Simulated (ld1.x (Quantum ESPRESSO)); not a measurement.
**How hard is this Dy (Z = 66) RRKJ potential?**

```
Element                 : dysprosium (Dy)
Generator               : ld1.x (Quantum ESPRESSO) 7.5
Type                    : norm-conserving RRKJ (Kleinman–Bylander form)
Functional              : PW91
Relativity              : scalar-relativistic
Frozen core             : [Xe]
Valence charge          : 12
Reference configuration : 4f10 5d0 6s1 6p1
Partial waves           : 6p (bound): rc 3.80 bohr; 5d (bound, empty): rc 2.75 bohr; 4f (bound): rc 1.30 bohr; 6s (bound): rc 3.45 bohr
Local potential         : the s channel
Core correction         : Bessel-smoothed model core, default radius (core density twice the valence density)
rho0                    : 0.001
```

The pseudo-atom Hamiltonian at the reference potential is diagonalised in spherical Bessel functions j_l(qr) that vanish at 20 bohr, with q² up to the cutoff. All-electron valence levels (Ry): 6p -0.1329, 5d -0.1651, 4f -0.3383, 6s -0.3369.

Question: How do the lowest levels (Ry) of each channel move with the cutoff, and are there ghosts?

Answer:

```json
{"cutoff (Ry)": "8", "p #1": "-0.1329", "d #1": "-0.1143", "f #1": "0.0674", "s #1": "-0.3362", "s #2": "-0.0317", "Σ f·Δε (mRy)": "4058.1"}
{"cutoff (Ry)": "18", "p #1": "-0.1329", "d #1": "-0.1651", "f #1": "0.0674", "s #1": "-0.3369", "s #2": "-0.0319", "Σ f·Δε (mRy)": "4057.4"}
{"cutoff (Ry)": "35", "p #1": "-0.1329", "d #1": "-0.1652", "f #1": "0.0674", "s #1": "-0.3369", "s #2": "-0.0319", "Σ f·Δε (mRy)": "4057.4"}
{"cutoff (Ry)": "55", "p #1": "-0.1329", "d #1": "-0.1652", "f #1": "0.0674", "s #1": "-0.3369", "s #2": "-0.0319", "Σ f·Δε (mRy)": "4057.3"}
{"cutoff (Ry)": "80", "p #1": "-0.1329", "d #1": "-0.1652", "f #1": "0.0674", "s #1": "-0.3369", "s #2": "-0.0319", "Σ f·Δε (mRy)": "4056.8"}
{"cutoff (Ry)": "120", "p #1": "-0.1329", "d #1": "-0.1652", "f #1": "-0.3284", "s #1": "-0.3369", "s #2": "-0.0319", "Σ f·Δε (mRy)": "98.6"}
{"cutoff (Ry)": "200", "p #1": "-0.1329", "d #1": "-0.1652", "f #1": "-0.3380", "s #1": "-0.3369", "s #2": "-0.0319", "Σ f·Δε (mRy)": "2.6"}
{"cutoff (Ry)": "350", "p #1": "-0.1329", "d #1": "-0.1652", "f #1": "-0.3383", "s #1": "-0.3369", "s #2": "-0.0319", "Σ f·Δε (mRy)": "0.1"}
{"cutoff (Ry)": "400", "p #1": "-0.1329", "d #1": "-0.1652", "f #1": "-0.3383", "s #1": "-0.3369", "s #2": "-0.0319", "Σ f·Δε (mRy)": "0.0"}
```

Result: no extra level below or beside the all-electron valence levels (p, d, f, s tested); 10 mRy is reached at 180 Ry and 1 mRy at 260 Ry.

No test is counted, since the test run did not reproduce the reference configuration.

Timing: the run behind this took 5 s on one thread (processor not recorded).
